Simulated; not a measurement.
System: PbI, charge 0, multiplicity 2. 
Geometry from a B3LYP-D3(BJ)/def2-TZVP optimisation:
```xyz
2

Pb     0.0000     0.0000    -1.1115
I      0.0000     0.0000     1.7197
```
Charge 0, spin multiplicity 2.

Quantity: vertical electron affinity (to the triplet state of charge -1; a negative value means that the extra electron is unbound and the number depends on the basis; each state is the SCF solution reached for its spin), in eV. Conventions: valence correlation only, UHF/UKS for unpaired electrons, spin-orbit terms neglected. The frozen core is the preceding noble-gas configuration, with the filled d and f shells of earlier blocks. Elements after Kr use the def2 effective core potentials (scalar-relativistic). Only the aug- sets hold the full diffuse shells that anions need, so the other rows hang on the basis. 

```tsv
level	program	vertical electron affinity (eV)
PBE0/def2-TZVPD	unnamed code	[?]
wB97M-V/def2-TZVPD	unnamed code	[?]
wB97X/def2-TZVPD	unnamed code	1.35
SCS-MP2/def2-QZVPPD	unnamed code	1.41
CCSD/def2-SVPD	unnamed code	1.36
CCSD(T)/def2-SVPD	unnamed code	1.36
```

Fill in the missing entries.


- PBE0/def2-TZVPD, vertical electron affinity (eV): 1.53
- wB97M-V/def2-TZVPD, vertical electron affinity (eV): 1.51
